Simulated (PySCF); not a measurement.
Broadened absorption spectrum of Cu(PH3)(vinyl)

Species: Cu(PH3)(vinyl), C2H6CuP (singlet state).
SMILES: `C=[CH][Cu]<-[PH3]`

Computed with PySCF 2.14.0, density-fitted response routines, TDDFT CAM-B3LYP/def2-SVPD, vertical, gas phase, core orbitals frozen in the response. Geometry: PBE0-D3(BJ)/def2-SVP; no solvent, vibrations or thermal averaging.

Broadening: Gaussians 0.4 eV wide at half height, area fixed by f = 4.319×10⁻⁹ ∫ε dν̃. The cross-section is σ = 3.8235×10⁻²¹ ε cm², given in Mb (10⁻¹⁸ cm²). The width is an assumption, not a result. The curve ends short of the highest state used, and states not computed would add to its high-energy end.

| E (eV) | σ (Mb) |
| --- | --- |
| 3.76 | 0.02 |
| 3.79 | 0.04 |
| 3.82 | 0.07 |
| 3.85 | 0.12 |
| 3.88 | 0.21 |
| 3.91 | 0.34 |
| 3.94 | 0.55 |
| 3.97 | 0.85 |
| 4.00 | 1.28 |
| 4.03 | 1.87 |
| 4.06 | 2.64 |
| 4.09 | 3.63 |
| 4.12 | 4.83 |
| 4.15 | 6.25 |
| 4.18 | 7.83 |
| 4.21 | 9.53 |
| 4.24 | 11.25 |
| 4.27 | 12.90 |
| 4.29 | 13.89 |
| 4.32 | 15.14 |
| 4.35 | 16.01 |
| 4.38 | 16.44 |
| 4.41 | 16.38 |
| 4.44 | 15.84 |
| 4.47 | 14.87 |
| 4.50 | 13.55 |
| 4.53 | 12.00 |
| 4.56 | 10.34 |
| 4.59 | 8.68 |
| 4.62 | 7.12 |
| 4.65 | 5.77 |
| 4.68 | 4.67 |
| 4.71 | 3.89 |
| 4.74 | 3.43 |
| 4.77 | 3.34 |
| 4.80 | 3.63 |
| 4.83 | 4.32 |
| 4.86 | 5.44 |
| 4.89 | 7.01 |
| 4.92 | 9.03 |
| 4.95 | 11.51 |
| 4.98 | 14.39 |
| 5.01 | 17.60 |
| 5.04 | 21.01 |
| 5.07 | 24.43 |
| 5.10 | 27.66 |
| 5.13 | 30.47 |
| 5.16 | 32.66 |
| 5.19 | 34.05 |
| 5.22 | 34.56 |
| 5.24 | 34.39 |
| 5.27 | 33.43 |
| 5.30 | 31.76 |
| 5.33 | 29.59 |
| 5.36 | 27.19 |
| 5.39 | 24.82 |

Question: Where are the band maxima, and which computed states make them?

Answer: 282 nm (4.39 eV), ε about 4300, made up of S1 (54%) and S2 (46%); 237 nm (5.22 eV), ε about 9000, made up of S5 (94%) (ε in L mol⁻¹ cm⁻¹; maxima over ε = 5, shares over 10%). The states used: S1 4.36 eV (f 0.035); S2 4.43 eV (f 0.030); S3 4.92 eV (f 0.0011); S4 5.02 eV (f 0.0078); S5 5.22 eV (f 0.127); S6 5.39 eV (f 0.0001); S7 5.39 eV (f 0.0006); S8 5.51 eV (f 0.0002); S9 5.54 eV (f 0.0007); S10 5.56 eV (f 0.0044); S11 5.60 eV (f 0.020); S12 5.68 eV (f 0.0037); S13 5.85 eV (f 0.174); S14 5.99 eV (f 0.052).

Question: What would ε be at 5.22 eV, the highest of these maxima, with half the width (0.2 eV)?

Answer: About 17200 L mol⁻¹ cm⁻¹ against 9040, a factor of about 1.9; a lone state at its own centre would give exactly 2.

Question: Coming from long wavelengths, where does ε first pass 100 L mol⁻¹ cm⁻¹?

Answer: At about 317 nm (3.92 eV), 0.44 eV below S1.

Question: On this curve, what absorbance would a 10⁻⁵ mol/L sample give at 308 nm over a 1 cm path?

Answer: 308 nm is 4.025 eV, where ε is about 460 L mol⁻¹ cm⁻¹, so A = ε c l ≈ 0.0046 (Beer–Lambert, with the gas-phase spectrum and the assumed width).

Time and hardware: the TDDFT CAM-B3LYP/def2-SVPD run behind this (10 atoms in its input) took 28 s (wall time) on one thread of Arm Neoverse V1, with a peak memory of 0.76 GiB. The host was shared with other jobs, which can slow a run.
